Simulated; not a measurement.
All-electron atom: No2+ in [Rn] 5f13 6f1 (not the ground configuration). Calculated with a radial shooting solver on a logarithmic mesh with Libxc functionals: Dirac Kohn-Sham, PBE, spin-unpolarised, spherical densities, finite nucleus; open shells fill j = l - 1/2 first; Fermi nuclear charge, rms radius 5.9 fm (estimated from 0.836 A^(1/3) + 0.57 fm).

X-ray form factor f0, the Fourier transform of the density (f0(0) = 100):

sin(theta)/lambda (1/angstrom)  f0 (electrons)
0.05                                    98.629
0.1                                     95.693
0.15                                    91.985
0.2                                     87.564
0.25                                    82.770
0.3                                     77.971
0.4                                     69.167
0.5                                     61.841
0.6                                     55.862
0.8                                     46.768
1                                       40.140
1.25                                    33.879
1.5                                     28.865
2                                       21.148

Run time: the run behind this needed 0.3 s (wall time) on one thread (processor not recorded).
